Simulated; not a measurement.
The table gives one normalised radial function P(r) = r R(r) of Hs in [Rn] 5f14 6d6 7s2 (r in bohr). All-electron calculation, scalar-relativistic Kohn-Sham, LDA (Slater exchange, VWN5 correlation), spin-polarised, spherical densities, finite nucleus; open shells are filled with parallel spins first (spin-orbit coupling, left out, can overturn this in heavy ions); Fermi nuclear charge, rms radius 5.97 fm (estimated from 0.836 A^(1/3) + 0.57 fm); hard spherical wall at 10 bohr. Program: a radial shooting solver on a logarithmic mesh with Libxc functionals.

r,P
0.0008749,0.0040
0.001205,0.0065
0.001646,0.0105
0.002267,0.0169
0.003122,0.0271
0.004265,0.0423
0.005873,0.0655
0.008023,0.0973
0.01105,0.1390
0.01509,0.1827
0.02079,0.2139
0.02863,0.1996
0.03911,0.1064
0.05386,-0.0759
0.07358,-0.2557
0.1013,-0.2573
0.1395,0.0392
0.1906,0.3712
0.2625,0.2482
0.3586,-0.3237
0.4939,-0.5497
0.6802,0.0921
0.9292,0.8729
1.28,1.0243
1.748,0.6397
2.407,0.2349
3.289,0.0520
4.529,0.0057
6.238,0.0003
8.521,0.0000

Which n and l does it have? It may be an empty orbital.

Answer. n = 6, l = 1: the number of nodes gives n - l - 1 = 4, the rise at small r (about r^(l+1), flatter next to the nucleus through relativity) gives l, and the extent must fit the shell. The curve is that of 6p down; the table hardly tells the two spins apart. 6p down: eigenvalue -46.469 eV, 4 radial nodes at r = 0.0478, 0.135, 0.304, 0.658 bohr, <r> = 1.29 bohr, 90 % of the charge inside 1.85 bohr.

The run behind this took 0.27 s of wall time on one thread (processor not recorded).
